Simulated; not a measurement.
All-electron atom: Bi II in [Hg] 6d2 (not the ground configuration).

Method: Dirac Kohn-Sham, OLYP, spin-unpolarised, spherical densities, point nucleus; open shells fill j = l - 1/2 first; computed with a radial shooting solver on a logarithmic mesh with Libxc functionals.

Energy parts (hartree):
| part | energy |
|---|---|
| total | -21587.8947 |
| kinetic | 25253.9864 |
| electron-nucleus | -54698.7685 |
| Hartree | 8262.6717 |
| exchange-correlation | -405.7843 |

Orbitals (lengths in bohr, moments of r in powers of bohr; <r^-3> diverges for s and p1/2):
| orbital | occ. | eigenvalue (hartree) | <r^2> | <r^4> | <r^-3> | <1/r> |
|---|---|---|---|---|---|---|
| 1s1/2 | 2 | -3326.908 | 0.0003460 | 3.326e-07 | - | 103.4 |
| 2s1/2 | 2 | -597.9398 | 0.005185 | 0.00004741 | - | 25.61 |
| 2p1/2 | 2 | -574.4518 | 0.003643 | 0.00002789 | - | 25.54 |
| 2p3/2 | 4 | -489.2064 | 0.004822 | 0.00004563 | 24410 | 20.24 |
| 3s1/2 | 2 | -144.7787 | 0.03358 | 0.001708 | - | 9.386 |
| 3p1/2 | 2 | -134.1881 | 0.03048 | 0.001477 | - | 9.292 |
| 3p3/2 | 4 | -115.0938 | 0.03679 | 0.002120 | 5795 | 7.904 |
| 3d3/2 | 4 | -97.79888 | 0.02799 | 0.001383 | 1020 | 7.807 |
| 3d5/2 | 6 | -93.74675 | 0.02970 | 0.001540 | 827.8 | 7.500 |
| 4s1/2 | 2 | -33.65522 | 0.1604 | 0.03707 | - | 3.992 |
| 4p1/2 | 2 | -29.05367 | 0.1624 | 0.03895 | - | 3.881 |
| 4p3/2 | 4 | -24.34141 | 0.1932 | 0.05497 | 1437 | 3.400 |
| 4d3/2 | 4 | -16.87144 | 0.1996 | 0.06263 | 230.5 | 3.207 |
| 4d5/2 | 6 | -15.99083 | 0.2102 | 0.06932 | 182.6 | 3.099 |
| 5s1/2 | 2 | -6.33270 | 0.7737 | 0.8578 | - | 1.671 |
| 4f5/2 | 6 | -6.28354 | 0.2282 | 0.1005 | 40.82 | 2.771 |
| 4f7/2 | 8 | -6.08070 | 0.2346 | 0.1062 | 38.63 | 2.730 |
| 5p1/2 | 2 | -4.73682 | 0.8812 | 1.142 | - | 1.550 |
| 5p3/2 | 4 | -3.82718 | 1.068 | 1.684 | 273.5 | 1.373 |
| 5d3/2 | 4 | -1.59812 | 1.641 | 4.407 | 30.29 | 1.100 |
| 5d5/2 | 6 | -1.48521 | 1.753 | 5.053 | 23.44 | 1.061 |
| 6s1/2 | 2 | -0.98413 | 4.686 | 32.69 | - | 0.6342 |
| 6p1/2 | 0 | -0.62673 | 6.644 | 68.58 | - | 0.5301 |
| 6p3/2 | 0 | -0.52326 | 8.358 | 108.2 | 30.25 | 0.4673 |
| 7s1/2 | 0 | -0.24621 | 27.99 | 1130 | - | 0.2517 |
| 6d3/2 | 2 | -0.19183 | 23.49 | 898.1 | 1.474 | 0.2734 |
| 6d5/2 | 0 | -0.18632 | 24.73 | 991.3 | 1.164 | 0.2660 |

The highest occupied level is 6d3/2 at -5.220 eV. The configuration is held as typed, so some empty levels lie below it. Summed over all electrons, <r^2> = 88.35 bohr^2, which gives a Langevin (diamagnetic) susceptibility term of -70 x 10^-6 cm^3/mol. The density falls to 0.001 e/bohr^3 at r = 5.33 bohr.

The calculation behind this took 0.21 s (wall time) on one thread (processor not recorded).
